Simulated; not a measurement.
Species: Tm XI. Configuration: [Kr] 4d9 4f8 5s2 5p4 (not the ground configuration). All-electron calculation, scalar-relativistic Kohn-Sham, PBEsol, spin-polarised, spherical densities, finite nucleus; open shells are filled with parallel spins first (spin-orbit coupling, left out, can overturn this in heavy ions); Fermi nuclear charge, rms radius 5.2256 fm. Program: a radial shooting solver on a logarithmic mesh with Libxc functionals.

X-ray form factor f0, the Fourier transform of the density (f0(0) = 59):

sin(theta)/lambda (1/angstrom),f0 (electrons)
0.05,58.661
0.1,57.673
0.15,56.110
0.2,54.086
0.25,51.734
0.3,49.189
0.4,43.975
0.5,39.109
0.6,34.857
0.8,28.123
1,23.210
1.25,19.008
1.5,16.318
2,12.777

The run behind this needed 0.31 s of wall time on one thread (processor not recorded).
